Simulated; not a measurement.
Reaction (substitution at a C–O bond): `BSC(O)OC` + `O[SiH2]F` → `CO[SiH2]F` + `BSC(O)O`

Program: an electronic-structure code. Geometries: PBE0-D4/def2-TZVP. ΔE: electronic, gas phase. CBS: MP2 limit from def2 TZ/QZ plus the TZ coupled-cluster correction, frozen cores. DFT in def2-TZVPP. B3LYP here is the variant with VWN-RPA as its local correlation; programs differ in this. Each species was taken in one conformer, which may not be the lowest.

```csv
level,ΔE (kcal/mol),difference from CCSD(T)/CBS
PBE-D4,3.3,-0.5
r2SCAN-D4,3.6,-0.2
PBE0-D4,3.3,-0.5
B3LYP-D4,3.2,-0.6
ωB97X-V,3.3,-0.5
ωB97M-V,3.4,-0.4
B2PLYP,3.2,-0.6
PBE,2.9,-0.9
r2SCAN,3.4,-0.4
PBE0,2.9,-0.9
B3LYP,2.5,-1.3
HF/def2-TZVPP,1.9,-1.9
MP2/def2-TZVPP,4.4,0.6
SCS-MP2/def2-TZVPP,3.7,-0.1
CCSD/def2-TZVPP,3.4,-0.4
CCSD(T)/def2-TZVPP,3.8,0.0
HF/def2-QZVPP,1.9,-1.9
MP2/def2-QZVPP,4.3,0.5
SCS-MP2/def2-QZVPP,3.7,-0.1
HF/CBS(def2),1.9,-1.9
MP2/CBS(def2),4.4,0.6
CCSD/CBS(def2),3.4,-0.4
CCSD(T)/CBS,3.8,0
```

Largest T1 diagnostic among the species: 0.014.

In def2-TZVPP, CCSD(T) changes the Hartree–Fock value by +1.9 kcal/mol (the triples alone add +0.4 kcal/mol) and MP2 changes it by +2.4 kcal/mol.

CCSD(T)/CBS has its own doubt, a few kJ/mol and more with outer-core shells, so smaller differences from it don't rank the levels.

Wall-clock times of runs on species here (6 to 13 atoms): PBE-D4/def2-TZVPP single point (4 runs), 1.5 to 6 s each on 2 to 4 threads, plus one NVIDIA H100 GPU for one of the runs; PBE0-D4/def2-TZVP vibrational analysis (2 runs), 38 s to 2.1 min each on 2 threads. They ran on AMD EPYC 7R13 or Arm Neoverse V1 (where recorded). Some hosts and some GPUs were shared with other jobs. The program was a development build.
